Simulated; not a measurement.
Someone proposes this structure and relaxes it. [AsH3]+, start shape: trigonal planar.

```xyz
4

As     0.0000     0.0000     0.0000
H      1.5896     0.0000     0.0000
H     -0.7948     1.3767     0.0000
H     -0.7948    -1.3767     0.0000
```
Charge +1, spin multiplicity 2.

**Question.** Where does a relaxation with Hartree-Fock/def2-TZVP, unrestricted as run take it?

**Answer.** After 4 energy evaluations the energy has fallen by 8.63 kcal/mol and the intended bonds are there, in a shape that is trigonal planar. The end point (D3h): first-order saddle, 762i cm⁻¹. The lowest imaginary mode moves mainly H2, H3, H4. The symmetry of the start probably held the run here.
Displaced along the imaginary mode, the structure relaxes by a further 5.11 kcal/mol and now the bonds are those of the previous point, in a shape that is pyramidal, angles summing to 337° (now against before: another conformation or arrangement). The end point (C3v): minimum.

Final distances As1–H2 1.483 Å, As1–H3 1.483 Å, As1–H4 1.483 Å; angles at As1 112, 112, 112°.

At the end point <S²> = 0.76. Bonds are judged by distance (1.2 times the sum of covalent radii, 1.32 for bridging hydrogen, 1.5 where pieces are held stiffly; atoms across a flat four-ring of two O, N, S or halogen bridges, and doubly bridged s-block atoms, are not joined).
